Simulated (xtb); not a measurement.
xtb input (GFN2-xTB):

```bash
xtb mol.xyz --gfn 2 --sp --chrg 1 --uhf 0
```
mol.xyz:
```
3

Al     0.00000000     0.00000000     0.00000000
F     -0.00000000    -0.00000000    -1.59181975
F      0.00000000     0.00000000     1.59181975
```

Output:

```
           -------------------------------------------------
          |                Calculation Setup                |
           -------------------------------------------------

           -------------------------------------------------
          |                 G F N 2 - x T B                 |
           -------------------------------------------------

        Reference                      10.1021/acs.jctc.8b01176
      * Hamiltonian:
        H0-scaling (s, p, d)           1.850000    2.230000    2.230000
        zeta-weighting                 0.500000
      * Dispersion:
        s8                             2.700000
        a1                             0.520000
        a2                             5.000000
        s9                             5.000000
      * Repulsion:
        kExp                           1.500000    1.000000
        rExp                           1.000000
      * Coulomb:
        alpha                          2.000000
        third order                    shell-resolved
        anisotropic                    true
        a3                             3.000000
        a5                             4.000000
        cn-shift                       1.200000
        cn-exp                         4.000000
        max-rad                        5.000000

          ...................................................
          :                      SETUP                      :
          :.................................................:
          :  # basis functions                  18          :
          :  # atomic orbitals                  17          :
          :  # shells                            7          :
          :  # electrons                        16          :
          :  max. iterations                   250          :
          :  Hamiltonian                  GFN2-xTB          :
          :  restarted?                      false          :
          :  GBSA solvation                  false          :
          :  PC potential                    false          :
          :  electronic temp.          300.0000000     K    :
          :  accuracy                    1.0000000          :
          :  -> integral cutoff          0.2500000E+02      :
          :  -> integral neglect         0.1000000E-07      :
          :  -> SCF convergence          0.1000000E-05 Eh   :
          :  -> wf. convergence          0.1000000E-03 e    :
          :  Broyden damping             0.4000000          :
          :  net charge                          1          :
          :  unpaired electrons                  0          :
          ...................................................

 iter      E             dE          RMSdq      gap      omega  full diag
   1    -10.0839264 -0.100839E+02  0.423E+01    5.53       0.0  T
   2    -10.1542187 -0.702923E-01  0.285E+01    3.54       1.0  T
   3    -10.1112646  0.429542E-01  0.104E+01    5.01       1.0  T
   4    -10.1634472 -0.521826E-01  0.631E-01    3.75       1.0  T
   5    -10.1632514  0.195768E-03  0.152E+00    3.95       1.0  T
   6    -10.1637172 -0.465788E-03  0.108E-01    3.81       1.0  T
   7    -10.1637243 -0.711118E-05  0.107E-01    3.85       1.0  T
   8    -10.1637369 -0.125660E-04  0.157E-02    3.83       3.7  T
   9    -10.1637371 -0.258799E-06  0.268E-03    3.84      21.5  T
  10    -10.1637371 -0.432698E-08  0.116E-03    3.84      49.9  T
  11    -10.1637371 -0.121575E-08  0.390E-06    3.84   14815.2  T
  12    -10.1637371  0.888178E-14  0.223E-06    3.84   25900.3  T

   *** convergence criteria satisfied after 12 iterations ***

         #    Occupation            Energy/Eh            Energy/eV
      -------------------------------------------------------------
         1        2.0000           -1.1688320             -31.8055
         2        2.0000           -1.1250712             -30.6147
         3        2.0000           -0.8827977             -24.0221
         4        2.0000           -0.8554812             -23.2788
         5        2.0000           -0.8554812             -23.2788
         6        2.0000           -0.8416282             -22.9019
         7        2.0000           -0.8407660             -22.8784
         8        2.0000           -0.8407660             -22.8784 (HOMO)
         9                         -0.6997933             -19.0423 (LUMO)
        10                         -0.4902858             -13.3414
        11                         -0.4902858             -13.3414
        12                         -0.4729339             -12.8692
        13                         -0.4729339             -12.8692
       ...                                ...                  ...
        17                          0.9785655              26.6281
      -------------------------------------------------------------
                  HL-Gap            0.1409727 Eh            3.8361 eV
             Fermi-level           -0.7702796 Eh          -20.9604 eV

 SCC (total)                   0 d,  0 h,  0 min,  0.005 sec
 SCC setup                      ...        0 min,  0.000 sec (  2.583%)
 Dispersion                     ...        0 min,  0.000 sec (  0.965%)
 classical contributions        ...        0 min,  0.000 sec (  0.514%)
 integral evaluation            ...        0 min,  0.001 sec ( 16.325%)
 iterations                     ...        0 min,  0.003 sec ( 55.829%)
 molecular gradient             ...        0 min,  0.001 sec ( 18.929%)
 printout                       ...        0 min,  0.000 sec (  4.391%)

         :::::::::::::::::::::::::::::::::::::::::::::::::::::
         ::                     SUMMARY                     ::
         :::::::::::::::::::::::::::::::::::::::::::::::::::::
         :: total energy             -10.122040982407 Eh    ::
         :: gradient norm              0.019074149694 Eh/a0 ::
         :: HOMO-LUMO gap              3.836062401767 eV    ::
         ::.................................................::
         :: SCC energy               -10.163737140698 Eh    ::
         :: -> isotropic ES            0.213762739512 Eh    ::
         :: -> anisotropic ES         -0.000955100761 Eh    ::
         :: -> anisotropic XC         -0.011744579162 Eh    ::
         :: -> dispersion             -0.000639971171 Eh    ::
         :: repulsion energy           0.041696158291 Eh    ::
         :: add. restraining           0.000000000000 Eh    ::
         :: total charge               1.000000000000 e     ::
         :::::::::::::::::::::::::::::::::::::::::::::::::::::

           -------------------------------------------------
          |                Property Printout                |
           -------------------------------------------------

    * Orbital Energies and Occupations

         #    Occupation            Energy/Eh            Energy/eV
      -------------------------------------------------------------
         1        2.0000           -1.1688320             -31.8055
         2        2.0000           -1.1250712             -30.6147
         3        2.0000           -0.8827977             -24.0221
         4        2.0000           -0.8554812             -23.2788
         5        2.0000           -0.8554812             -23.2788
         6        2.0000           -0.8416282             -22.9019
         7        2.0000           -0.8407660             -22.8784
         8        2.0000           -0.8407660             -22.8784 (HOMO)
         9                         -0.6997933             -19.0423 (LUMO)
        10                         -0.4902858             -13.3414
        11                         -0.4902858             -13.3414
        12                         -0.4729339             -12.8692
        13                         -0.4729339             -12.8692
Note: The following floating-point exceptions are signalling: IEEE_DENORMAL
normal termination of xtb
        14                         -0.3184601              -8.6657
        15                         -0.3184601              -8.6657
        16                          0.1803727               4.9082
        17                          0.9785655              26.6281
      -------------------------------------------------------------
                  HL-Gap            0.1409727 Eh            3.8361 eV
             Fermi-level           -0.7702796 Eh          -20.9604 eV

     #   Z          covCN         q      C6AA      α(0)
     1  13 Al       1.345     0.912   217.330    37.195
     2   9 F        0.672     0.044     9.014     3.544
     3   9 F        0.672     0.044     9.014     3.544

 Mol. C6AA /au·bohr⁶  :        391.483878
 Mol. C8AA /au·bohr⁸  :      27038.560585
 Mol. α(0) /au        :         44.283679

Wiberg/Mayer (AO) data.
largest (>0.10) Wiberg bond orders for each atom

 ---------------------------------------------------------------------------
     #   Z sym  total        # sym  WBO       # sym  WBO       # sym  WBO
 ---------------------------------------------------------------------------
     1  13 Al   3.217 --     3 F    1.609     2 F    1.609
     2   9 F    1.734 --     1 Al   1.609     3 F    0.125
     3   9 F    1.734 --     1 Al   1.609     2 F    0.125
 ---------------------------------------------------------------------------

Topologies differ in total number of bonds
Writing topology from bond orders to xtbtopo.mol

molecular dipole:
                 x           y           z       tot (Debye)
 q only:        0.000       0.000       0.000
   full:        0.000      -0.000       0.000       0.000
molecular quadrupole (traceless):
                xx          xy          yy          xz          yz          zz
 q only:       -0.398       0.000      -0.398       0.000       0.000       0.796
  q+dip:       -0.345       0.000      -0.345       0.000       0.000       0.690
   full:        2.606      -0.000       2.606       0.000      -0.000      -5.211

           -------------------------------------------------
          | TOTAL ENERGY              -10.122040982407 Eh   |
          | GRADIENT NORM               0.019074149694 Eh/α |
          | HOMO-LUMO GAP               3.836062401767 eV   |
           -------------------------------------------------

------------------------------------------------------------------------
------------------------------------------------------------------------
 total:
 SCF:
```

It need not be the lowest isomer of its formula.
